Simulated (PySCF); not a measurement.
# `C#Cc1cccc2c1C=C2`, C10H6

Molfile (atoms numbered from 1):
```
C10H6
     RDKit          3D

 16 17  0  0  0  0  0  0  0  0999 V2000
    2.7991   -1.5111    1.1444 C   0  0  0  0  0  0  0  0  0  0  0  0
    1.9195   -0.8331    0.6550 C   0  0  0  0  0  0  0  0  0  0  0  0
    0.8955   -0.0250    0.0782 C   0  0  0  0  0  0  0  0  0  0  0  0
    1.1603    1.3268   -0.3591 C   0  0  0  0  0  0  0  0  0  0  0  0
    0.1827    2.1144   -0.9161 C   0  0  0  0  0  0  0  0  0  0  0  0
   -1.1615    1.6473   -1.0993 C   0  0  0  0  0  0  0  0  0  0  0  0
   -1.3998    0.3740   -0.6841 C   0  0  0  0  0  0  0  0  0  0  0  0
   -0.3949   -0.4473   -0.1072 C   0  0  0  0  0  0  0  0  0  0  0  0
   -1.4144   -1.5538    0.0363 C   0  0  0  0  0  0  0  0  0  0  0  0
   -2.3775   -0.7758   -0.5132 C   0  0  0  0  0  0  0  0  0  0  0  0
    3.5746   -2.1145    1.5781 H   0  0  0  0  0  0  0  0  0  0  0  0
    2.1723    1.7165   -0.2355 H   0  0  0  0  0  0  0  0  0  0  0  0
    0.4366    3.1297   -1.2299 H   0  0  0  0  0  0  0  0  0  0  0  0
   -1.9219    2.2921   -1.5447 H   0  0  0  0  0  0  0  0  0  0  0  0
   -1.3847   -2.5713    0.4262 H   0  0  0  0  0  0  0  0  0  0  0  0
   -3.4340   -0.9227   -0.7403 H   0  0  0  0  0  0  0  0  0  0  0  0
  1  2  3  0
  2  3  1  0
  3  4  1  0
  4  5  2  0
  5  6  1  0
  6  7  2  0
  7  8  1  0
  8  9  1  0
  9 10  2  0
  8  3  2  0
 10  7  1  0
  1 11  1  0
  4 12  1  0
  5 13  1  0
  6 14  1  0
  9 15  1  0
 10 16  1  0
M  END
```

Method: TDDFT CAM-B3LYP/aug-cc-pVDZ excited states, vertical, gas phase in PySCF. Geometry: PBE0-D3(BJ)/def2-SVP.

How strongly do the lowest singlets absorb one photon, and two photons of half the energy?

δ for parallel linear polarisation; σ at the peak of a Lorentzian of half width 0.1 eV, single beam; Ω is circular over linear.
| state | E (eV) | f | photon λ (nm) | δ (au) | σ (GM) | Ω | main |
| --- | --- | --- | --- | --- | --- | --- | --- |
| S1 | 2.98 | 0.003 | 832 | 5.95 | 0.02 | 1.36 | HOMO→LUMO 0.98 |
| S2 | 4.17 | 0.004 | 595 | 178 | 1.13 | 0.75 | HOMO→LUMO+1 0.48, HOMO−1→LUMO 0.47 |
| S3 | 5.15 | 0.447 | 482 | 39.6 | 0.39 | 0.36 | HOMO−1→LUMO 0.46, HOMO→LUMO+1 0.44 |
| S4 | 5.28 | 0.016 | 469 | 36.6 | 0.37 | 1.50 | HOMO→LUMO+2 0.88 |
| S5 | 5.49 | 0.000 | 452 | 1.03 | 0.01 | 1.50 | HOMO−2→LUMO 0.54, HOMO−2→LUMO+1 0.35 |
| S6 | 5.58 | 0.000 | 444 | 253 | 2.89 | 1.50 | HOMO→LUMO+3 0.88 |

Among these, the strongest one-photon state is S3, the strongest two-photon state S6, with a dipole change of 3.7 D (relaxed, norm of the difference vector).

Run time: the PySCF run behind this (16 atoms in its input) took 1.9 min of wall time on one thread of Arm Neoverse V1. The host was shared, so the time is rough.
